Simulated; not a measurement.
Values are calculated unless marked as measured or tabulated.
Species: Hs V. Configuration: [Rn] 5f14 6d4. Code: a radial shooting solver on a logarithmic mesh with Libxc functionals. Model: Dirac Kohn-Sham, LB94 model potential, spin-unpolarised, spherical densities, finite nucleus; open shells fill j = l - 1/2 first; Fermi nuclear charge, rms radius 5.97 fm (estimated from 0.836 A^(1/3) + 0.57 fm).

Radial electron density D(r) = 4 pi r^2 rho(r):

r (bohr)   D(r) (e/bohr)
0.0004635          24.40
0.0006232          34.73
0.0008446          48.95
0.001136           66.92
0.001539           89.89
0.002069           116.0
0.002782           143.7
0.00377            169.5
0.005069           186.0
0.00687            188.5
0.009236           176.9
0.01242            162.5
0.01683            164.4
0.02263            190.6
0.03067            216.4
0.04123            204.7
0.05543            179.7
0.07512            200.5
0.101              216.7
0.1369             165.0
0.184              155.5
0.2474             163.1
0.3353             94.80
0.4508             66.14
0.611              62.04
0.8215             39.13
1.104              21.61
1.497              10.10
2.012              3.377
2.727             0.6485
3.667            0.05852
4.93            0.001582

D(r) has 5 maxima, at r = 0.00619, 0.0327, 0.0940, 0.225, 0.512 bohr, and minima at 0.0142, 0.0577, 0.163, 0.451 bohr, inside which lie 2.21, 10.66, 30.43, 64.00 electrons.

Time and hardware: the calculation behind this needed 0.16 s (wall time) on one thread (processor not recorded).
